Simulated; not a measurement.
`C[O][SbH][F]` + ethanol → `CC[O][SbH][O]C` + H–F  (ligand exchange at the Sb–F bond)

Program: an electronic-structure code. Geometries: PBE0-D4/def2-TZVP. ΔE: electronic, gas phase. CCSD(T)/CBS adds triple-zeta CCSD(T) − MP2 to the extrapolated MP2 energy (def2 sets, frozen cores). This one scheme is used for every species. Functionals use def2-TZVPP. def2 core potentials past Kr. For Sb outer-core shells are correlated without core-valence functions, which leaves a few kJ/mol of doubt a bond. Each species was taken in one conformer, which may not be the lowest.

```tsv
level	ΔE (kcal/mol)
PBE0-D4	8.1
B2PLYP	9.1
MP2/def2-TZVPP	4.4
SCS-MP2/def2-TZVPP	6.3
CCSD/def2-TZVPP	6.9
HF/def2-QZVPP	13.0
MP2/def2-QZVPP	5.0
SCS-MP2/def2-QZVPP	6.8
```

**Question.** What does CCSD(T)/CBS give? (Best estimate.)

**Answer.** Computed: +6.4 kcal/mol. The listed levels differ from it by 1.7, 2.7, -2.0, -0.1, 0.5, 6.6, -1.4, 0.4 kcal/mol.

Largest T1 diagnostic among the species: 0.015.

In def2-TZVPP, CCSD(T) changes the Hartree–Fock value by −6.6 kcal/mol (the triples alone add −1.1 kcal/mol) and MP2 changes it by −8.0 kcal/mol. The D4 term adds −3.1 kcal/mol with B3LYP and −1.8 kcal/mol with PBE0; it sums over pairs of atoms, weighted by their polarisabilities, and B3LYP, whose exchange is more repulsive, gets the larger term.

B3LYP here is the variant with VWN-RPA as its local correlation; programs differ in this.

CCSD(T)/CBS has its own doubt, a few kJ/mol and more with outer-core shells, so smaller differences from it don't rank the levels.

Wall-clock times of runs on species here (2 to 9 atoms): CCSD(T)/def2-QZVPP single point, 0.75 s; PBE0-D4/def2-TZVP vibrational analysis (3 runs), 1.2 s to 1.7 min each. They ran on 2 threads (processor not recorded). The program was a development build.
